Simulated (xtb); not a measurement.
The xtb input, for SbF₃ set to a triplet (two unpaired electrons). This is an excited state; the molecule's ground state is a closed-shell singlet:
```
$ xtb mol.xyz --gfn 2 --uhf 2 --opt vtight --json

# file mol.xyz
4

Sb    -0.02988941    -0.04904206     0.91502945
F     -1.31322049    -0.93969197    -0.27831387
F     -0.19026524     1.60488405    -0.30597625
F      1.42730057    -0.59640736    -0.29858220
```

Task: What total energy at the end of the optimisation does GFN2-xTB run with xtb give?

Result: -16.4199 Eh

Task: Predict the triplet's dipole moment from GFN2-xTB at the optimised geometry.

Result: 1.49 D
